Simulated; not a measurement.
Ideal-gas functions of FGaGeH4 (`[F][GeH2][GaH2]`) at 600 K and 1 bar, from a frequency run at PBE0-D4/def2-TZVP.

Molar mass 165.36 g/mol, point group Cs (symmetry number 1), electronic degeneracy 1, moments of inertia 45.368, 294.161, 333.221 u Å². Harmonic wavenumbers (cm⁻¹, unscaled): 86, 120, 247, 324, 396, 575, 668, 670, 729, 774, 865, 1963, 1986, 2115, 2124.

Use S(trans) = R[1.5 ln M + 2.5 ln T − 1.1517]; rotational temperatures θ = 24.2544 K / I; S(rot) = R[ln(√π/σ · √(T³/θAθBθC)) + 1.5]; for each mode x = 1.438777 ν̃/T, S = R[x/(eˣ − 1) − ln(1 − e⁻ˣ)] and H = RT x/(eˣ − 1); 1 cm⁻¹ = 0.0119627 kJ/mol; R = 8.31446 J/(mol·K).

By hand: the entropy, in J/(mol·K).

Translation 187.1. Rotation: θ = 0.5346, 0.0825, 0.0728 K, giving 120.9. Vibration, mode by mode: 21.46, 18.70, 12.79, 10.62, 9.05, 6.27, 5.23, 5.21, 4.65, 4.27, 3.59, 0.43, 0.41, 0.32, 0.31, in all 103.3. Electronic 0.0. Sum 411.3 J/(mol·K).

By hand: H − E and G − E in kJ/mol, counted from the electronic energy.

Zero-point energy ½ × 13642 × 0.0119627 = 81.6; thermal vibration 30.9; translation, rotation and pV give 4 RT = 20.0. H − E = 132.5 kJ/mol, and G − E = 132.5 − 600 × 411.3/1000 = -114.3 kJ/mol.

Vibration gives 25 % of the entropy, 40.2 J/(mol·K) of it from the modes under 150 cm⁻¹: soft modes count most, and the harmonic formula is weakest for them.

Wall-clock times of runs on this molecule (7 atoms): PBE0-D4/def2-TZVP relaxation, 37 s; PBE0-D4/def2-TZVP vibrational analysis, 79 s. They ran on 2 threads of AMD EPYC 7R13. The hosts were shared, and the program was a development build.
